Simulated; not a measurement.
The einsteinium ion Es4+, 95 electrons, occupied as [Rn] 5f9 (the NIST ground configuration).

Calculated with a radial shooting solver on a logarithmic mesh with Libxc functionals: non-relativistic Kohn-Sham, BLYP, spin-polarised, spherical densities, point nucleus; open shells are filled with parallel spins first (spin-orbit coupling, left out, can overturn this in heavy ions); relativity is left out, which matters for an element this heavy.

Energy parts (Ry):
| part | energy |
|---|---|
| total | -61094.3930 |
| kinetic | 61085.0062 |
| electron-nucleus | -144647.8411 |
| Hartree | 23450.1127 |
| exchange-correlation | -981.6708 |

Orbitals (lengths in bohr, moments of r in powers of bohr; <r^-3> diverges for s and p1/2; r(max) is where P^2 peaks):
orbital  occ.  eigenvalue (Ry)   r(max)  <r^-3>      <r^2>
1s up       1        -8602.407  0.01014       -  0.0003113
1s down     1        -8602.407  0.01014       -  0.0003113
2s up       1        -1517.091  0.05475       -   0.004753
2s down     1        -1517.085  0.05475       -   0.004753
2p up       3        -1471.659  0.04233   35390   0.003483
2p down     3        -1471.655  0.04233   35390   0.003482
3s up       1        -393.9626   0.1473       -    0.02832
3s down     1        -393.8848   0.1473       -    0.02832
3p up       3        -371.3590   0.1378    8141    0.02573
3p down     3        -371.2873   0.1378    8142    0.02573
3d up       5        -329.0968   0.1070    1494    0.01933
3d down     5        -329.0437   0.1070    1494    0.01933
4s up       1        -105.4984   0.3181       -     0.1240
4s down     1        -105.4691   0.3182       -     0.1240
4p up       3        -94.78635   0.3141    2180     0.1235
4p down     3        -94.75503   0.3142    2180     0.1234
4d up       5        -74.73254   0.3005   371.3     0.1202
4d down     5        -74.69500   0.3006   371.2     0.1202
4f up       7        -46.72772   0.2511   99.70     0.1082
4f down     7        -46.66828   0.2512   99.69     0.1081
5s up       1        -25.72765   0.6412       -     0.5026
5s down     1        -25.48573   0.6403       -     0.5013
5p up       3        -21.37323   0.6567   555.6     0.5406
5p down     3        -21.12478   0.6557   558.4     0.5393
5d up       5        -13.63787   0.6937   80.99     0.6477
5d down     5        -13.37969   0.6925   81.36     0.6473
5f up       7         -4.45164   0.8012   13.24      1.133
5f down     2         -4.20875   0.8008   13.08      1.165
6s up       1         -5.93529    1.348       -      2.378
6s down     1         -5.80009    1.357       -      2.428
6p up       3         -4.64185    1.457   95.83      2.890
6p down     3         -4.53413    1.471   91.72      2.965

The highest occupied level is 5f down at -57.263 eV. The spin density at the nucleus is -0.302 e/bohr^3 (1s 0.003, 2s -0.452, 3s -0.933, 4s -0.047, 5s -3.043, 6s 4.171). Virial ratio -V/T = 2.00015. Summed over all electrons, <r^2> = 47.49 bohr^2, which gives a Langevin (diamagnetic) susceptibility term of -37.6 x 10^-6 cm^3/mol.

The calculation behind this needed 0.33 s (wall time) on one thread (processor not recorded).
